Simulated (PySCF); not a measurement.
PySCF input (M06-2X/def2-TZVPD):

```python
from pyscf import gto, scf, dft

mol = gto.M(
    atom='''
    Li   -0.00000000   -0.00000000   -2.27530728
    Na    0.00000000    0.00000000    0.62053835
    ''',
    basis='def2-tzvpd',
    charge=-1,
    spin=1,
    symmetry='C2v',
    verbose=4,
)

mf = dft.UKS(mol, xc='m062x').density_fit(auxbasis='def2-universal-jkfit')
mf.grids.level = 4
mf.conv_tol = 1e-9
mf.max_cycle = 100
mf.max_memory = 1500
mf.kernel()
if not mf.converged:
    mf = mf.newton()
    mf.kernel(mf.make_rdm1())
mf.analyze()
```

Output:

```
PySCF version 2.14.0

[INPUT] verbose = 4
[INPUT] num. atoms = 2
[INPUT] num. electrons = 15
[INPUT] charge = -1
[INPUT] spin (= nelec alpha-beta = 2S) = 1
[INPUT] symmetry C2v subgroup None
[INPUT] Mole.unit = angstrom
[INPUT] Symbol           X                Y                Z      unit          X                Y                Z       unit  Magmom
[INPUT]  1 Li     0.000000000000   0.000000000000  -2.275307280000 AA    0.000000000000   0.000000000000  -4.299707608429 Bohr   0.0
[INPUT]  2 Na     0.000000000000   0.000000000000   0.620538350000 AA    0.000000000000   0.000000000000   1.172647531289 Bohr   0.0

nuclear repulsion = 6.03031037961785
point group symmetry = Coov, use subgroup C2v
symmetry origin: [0.00000000e+00 0.00000000e+00 1.34980446e-09]
symmetry axis x: [1. 0. 0.]
symmetry axis y: [0. 1. 0.]
symmetry axis z: [0. 0. 1.]
num. orbitals of irrep A1 = 25
num. orbitals of irrep A2 = 3
num. orbitals of irrep B1 = 12
num. orbitals of irrep B2 = 12
number of shells = 22
number of NR pGTOs = 79
number of NR cGTOs = 52
basis = def2-tzvpd
ecp = {}

******** <class 'pyscf.df.df_jk.DFSymAdaptedUKS'> ********
method = DFSymAdaptedUKS
initial guess = minao
damping factor = 0
level_shift factor = 0
DIIS = <class 'pyscf.scf.diis.CDIIS'>
diis_start_cycle = 1
diis_space = 8
diis_damp = 0
SCF conv_tol = 1e-09
SCF conv_tol_grad = None
SCF max_cycles = 100
direct_scf = False
number electrons alpha = 8  beta = 7
XC library pyscf.dft.libxc version 7.1.2
    S. Lehtola, C. Steigemann, M. J. T. Oliveira, and M. A. L. Marques,  SoftwareX 7, 1–5 (2018)
XC functionals = m062x
    Y. Zhao and D. G. Truhlar,  Theor. Chem. Acc. 120, 215 (2008)
    Y. Zhao and D. G. Truhlar,  Theor. Chem. Acc. 120, 215 (2008)
radial grids:
    Treutler-Ahlrichs [JCP 102, 346 (1995); DOI:10.1063/1.469408] (M4) radial grids

becke partition: Becke, JCP 88, 2547 (1988); DOI:10.1063/1.454033
pruning grids: <function nwchem_prune>
grids dens level: 4
symmetrized grids: C2v
atomic radii adjust function: <function treutler_atomic_radii_adjust>
small_rho_cutoff = 0
Freeze 0 electrons in irreps []
    15 free electrons in irreps A1 A2 B1 B2
Set gradient conv threshold to 3.16228e-05
[...]
beta  HOMO (A1) = -0.0247152638651507  LUMO (A1) = 0.0523838622916005
  HOMO = 0.0132644134634  LUMO = 0.0523838622916  gap/eV = 1.06449
Extra cycle  E= -169.773371684511  delta_E= -1.38e-11  |g|= 7.3e-07  |ddm|= 4.19e-05
converged SCF energy = -169.773371684511  <S^2> = 0.77908956  2S+1 = 2.028881
**** SCF Summaries ****
Total Energy =                        -169.773371684510806
Nuclear Repulsion Energy =               6.030310379617855
One-electron Energy =                 -251.770238709012347
Two-electron Energy =                   75.966556644883696
Two-electron Coulomb Energy =           92.292888807921244
DFT Exchange-Correlation Energy =      -16.326332163037545
HOMO-LUMO gap [eV] =                     1.064494422954383
Wave-function symmetry = A1
alpha occupancy for each irrep:     A1   A2   B1   B2
                                     6    0    1    1
beta  occupancy for each irrep:     A1   A2   B1   B2
                                     5    0    1    1
**** MO energy ****
alpha MO #1 (A1 #1), energy= -39.0096659285638 occ= 1
alpha MO #2 (A1 #2), energy= -2.25904554482833 occ= 1
alpha MO #3 (A1 #3), energy= -2.02786109285988 occ= 1
alpha MO #4 (A1 #4), energy= -1.13606222742413 occ= 1
alpha MO #5 (B1 #1), energy= -1.13580160869171 occ= 1
alpha MO #6 (B2 #1), energy= -1.13580160869171 occ= 1
alpha MO #7 (A1 #5), energy= -0.0372588510243972 occ= 1
alpha MO #8 (A1 #6), energy= 0.0132644134633786 occ= 1
alpha MO #9 (B1 #2), energy= 0.0861502745584932 occ= 0
alpha MO #10 (B2 #2), energy= 0.0861502745584934 occ= 0
alpha MO #11 (A1 #7), energy= 0.0954194764816148 occ= 0
alpha MO #12 (B1 #3), energy= 0.11457673746342 occ= 0
alpha MO #13 (B2 #3), energy= 0.114576737463419 occ= 0
alpha MO #14 (A1 #8), energy= 0.116450836116213 occ= 0
alpha MO #15 (B1 #4), energy= 0.139843193419244 occ= 0
alpha MO #16 (B2 #4), energy= 0.139843193419244 occ= 0
alpha MO #17 (A1 #9), energy= 0.152737147210637 occ= 0
alpha MO #18 (A1 #10), energy= 0.164632970964712 occ= 0
alpha MO #19 (B1 #5), energy= 0.203023552720273 occ= 0
alpha MO #20 (B2 #5), energy= 0.203023552720272 occ= 0
alpha MO #21 (A1 #11), energy= 0.221105990006171 occ= 0
alpha MO #22 (A1 #12), energy= 0.246661558108219 occ= 0
alpha MO #23 (B1 #6), energy= 0.305326755524558 occ= 0
alpha MO #24 (B2 #6), energy= 0.305326755524558 occ= 0
alpha MO #25 (A2 #1), energy= 0.314515701077795 occ= 0
alpha MO #26 (A1 #13), energy= 0.314528119413195 occ= 0
alpha MO #27 (A1 #14), energy= 0.327236784693452 occ= 0
alpha MO #28 (B1 #7), energy= 0.338908440421016 occ= 0
alpha MO #29 (B2 #7), energy= 0.338908440421016 occ= 0
alpha MO #30 (A1 #15), energy= 0.399627089089794 occ= 0
alpha MO #31 (B1 #8), energy= 0.657834142281899 occ= 0
alpha MO #32 (B2 #8), energy= 0.657834142281897 occ= 0
alpha MO #33 (A1 #16), energy= 0.70965109767238 occ= 0
alpha MO #34 (A1 #17), energy= 1.19761888575285 occ= 0
alpha MO #35 (A2 #2), energy= 1.19763962518548 occ= 0
alpha MO #36 (B1 #9), energy= 1.20759577266218 occ= 0
alpha MO #37 (B2 #9), energy= 1.20759577266218 occ= 0
alpha MO #38 (A1 #18), energy= 1.23443727054285 occ= 0
alpha MO #39 (B1 #10), energy= 1.41210112852752 occ= 0
alpha MO #40 (B2 #10), energy= 1.41210112852752 occ= 0
alpha MO #41 (A1 #19), energy= 1.46431166869425 occ= 0
alpha MO #42 (A1 #20), energy= 1.64682736002134 occ= 0
alpha MO #43 (A1 #21), energy= 3.74037689089127 occ= 0
alpha MO #44 (A1 #22), energy= 5.9483727133852 occ= 0
alpha MO #45 (A2 #3), energy= 5.94837461912944 occ= 0
alpha MO #46 (B1 #11), energy= 5.95399183190685 occ= 0
alpha MO #47 (B2 #11), energy= 5.95399183190685 occ= 0
alpha MO #48 (A1 #23), energy= 5.97016205831989 occ= 0
alpha MO #49 (B1 #12), energy= 6.05289146849377 occ= 0
alpha MO #50 (B2 #12), energy= 6.05289146849377 occ= 0
alpha MO #51 (A1 #24), energy= 6.08270959873293 occ= 0
alpha MO #52 (A1 #25), energy= 14.1077622087862 occ= 0
beta  MO #1 (A1 #1), energy= -39.0089672871437 occ= 1
beta  MO #2 (A1 #2), energy= -2.2580453705577 occ= 1
beta  MO #3 (A1 #3), energy= -2.02699885241142 occ= 1
beta  MO #4 (A1 #4), energy= -1.13597309997003 occ= 1
beta  MO #5 (B1 #1), energy= -1.13579592846545 occ= 1
beta  MO #6 (B2 #1), energy= -1.13579592846545 occ= 1
beta  MO #7 (A1 #5), energy= -0.0247152638651507 occ= 1
beta  MO #8 (A1 #6), energy= 0.0523838622916005 occ= 0
beta  MO #9 (A1 #7), energy= 0.0609499154640781 occ= 0
beta  MO #10 (B1 #2), energy= 0.0767267613223095 occ= 0
beta  MO #11 (B2 #2), energy= 0.0767267613223097 occ= 0
beta  MO #12 (B1 #3), energy= 0.0895964081409526 occ= 0
beta  MO #13 (B2 #3), energy= 0.0895964081409524 occ= 0
beta  MO #14 (A1 #8), energy= 0.103628974292745 occ= 0
beta  MO #15 (B1 #4), energy= 0.130017161867315 occ= 0
beta  MO #16 (B2 #4), energy= 0.130017161867316 occ= 0
beta  MO #17 (A1 #9), energy= 0.133594015073015 occ= 0
beta  MO #18 (A1 #10), energy= 0.141959947027468 occ= 0
beta  MO #19 (A1 #11), energy= 0.17857722290848 occ= 0
beta  MO #20 (B1 #5), energy= 0.188442542010471 occ= 0
beta  MO #21 (B2 #5), energy= 0.188442542010472 occ= 0
beta  MO #22 (A1 #12), energy= 0.221538172467914 occ= 0
beta  MO #23 (B1 #6), energy= 0.286648669902639 occ= 0
beta  MO #24 (B2 #6), energy= 0.286648669902639 occ= 0
beta  MO #25 (A1 #13), energy= 0.289636758973739 occ= 0
beta  MO #26 (A2 #1), energy= 0.310055278353892 occ= 0
beta  MO #27 (A1 #14), energy= 0.310074109346544 occ= 0
beta  MO #28 (B1 #7), energy= 0.326343643033288 occ= 0
beta  MO #29 (B2 #7), energy= 0.326343643033288 occ= 0
beta  MO #30 (A1 #15), energy= 0.353245605219776 occ= 0
beta  MO #31 (B1 #8), energy= 0.679776812429316 occ= 0
beta  MO #32 (B2 #8), energy= 0.679776812429316 occ= 0
beta  MO #33 (A1 #16), energy= 0.693481851052285 occ= 0
beta  MO #34 (A1 #17), energy= 1.194727233363 occ= 0
beta  MO #35 (A2 #2), energy= 1.19475268576251 occ= 0
beta  MO #36 (B1 #9), energy= 1.19617903902397 occ= 0
beta  MO #37 (B2 #9), energy= 1.19617903902397 occ= 0
beta  MO #38 (A1 #18), energy= 1.2202276677806 occ= 0
beta  MO #39 (B1 #10), energy= 1.40601659226662 occ= 0
beta  MO #40 (B2 #10), energy= 1.40601659226662 occ= 0
beta  MO #41 (A1 #19), energy= 1.44771876856898 occ= 0
beta  MO #42 (A1 #20), energy= 1.64773740874781 occ= 0
beta  MO #43 (A1 #21), energy= 3.73655306932086 occ= 0
beta  MO #44 (A1 #22), energy= 5.9489780969275 occ= 0
beta  MO #45 (A2 #3), energy= 5.94898041270438 occ= 0
beta  MO #46 (B1 #11), energy= 5.95353981807527 occ= 0
beta  MO #47 (B2 #11), energy= 5.95353981807527 occ= 0
beta  MO #48 (A1 #23), energy= 5.96938874350639 occ= 0
beta  MO #49 (B1 #12), energy= 6.05716911679825 occ= 0
beta  MO #50 (B2 #12), energy= 6.05716911679825 occ= 0
[...]
```
